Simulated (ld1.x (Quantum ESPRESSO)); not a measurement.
**Transferability test, PAW potential for Cr (Z = 24)**

| Item | Value |
| --- | --- |
| Element | chromium |
| Generator | ld1.x (Quantum ESPRESSO) 7.5 |
| Type | PAW |
| Functional | Wu–Cohen |
| Relativity | scalar-relativistic |
| Frozen core | [Ne] 3s2 |
| Valence charge | 12 |
| Reference configuration | 3p6 3d5.5 4s0.5 4p0 |
| Partial waves | 4s (bound): rcut 2.40, rcutus 2.55 bohr; 4s channel at 0.15 Ry: rcut 2.40, rcutus 2.55 bohr; 3p (bound): rcut 1.65, rcutus 2.00 bohr; 4p (bound, empty): rcut 1.65, rcutus 2.00 bohr; 3d (bound): rcut 1.05, rcutus 1.25 bohr; 3d channel at 0.9 Ry: rcut 1.05, rcutus 1.25 bohr; 4f channel at 0.25 Ry: rcut 1.35, rcutus 1.90 bohr |
| Local potential | all-electron potential smoothed inside 1.10 bohr (lloc = -1) |
| Core correction | Bessel-smoothed model core inside 0.75 bohr |
| Augmentation charge | BG, radius 1.00 bohr |

Energies are relative to the spin-unpolarised reference configuration 3p6 3d5.5 4s0.5 4p0; without spin polarisation the order of configurations can differ from experiment. Not all tests gave a result: 2 of 7 tests not solved or not reliable. Left out of the table: 3p6 3d3 4s0 4p0 (solver errors, printed error -945 eV); 3p6 3d2 4s0 4p0 (solver errors, printed error -1523 eV). The frozen-core shift is the all-electron ΔE with the core orbitals held at their reference shape minus the fully relaxed ΔE.

Its overlap operator is not positive definite in a basis up to 400 Ry (lowest eigenvalue p -2.61, f -5.43), so the file is unfit for use: the generalised eigenproblem breaks down once the basis is large enough, and its test numbers describe a broken file.

```csv
valence configuration,charge,ΔE all-electron (eV),error AE − PS (meV),frozen-core shift (meV)
3p6 3d5 4s1 4p0,0,-0.721,-4.0,+0.3
3p6 3d5 4s0 4p0,+1,6.120,-5.9,+0.5
3p6 3d4 4s0 4p0,+2,22.136,-332,+15
3p6 3d6 4s0 4p0,0,1.001,-1.1,+1.4
3p6 3d4 4s1 4p1,0,2.842,-113,+15
```

Note: ghost state, extra bound levels that the all-electron valence spectrum of the same l lacks: s at -331.1 eV (p, f not tested). A true bound ghost makes a file unfit for plane-wave use.

Cost: the calculation behind this took 7.7 s on one thread (processor not recorded).
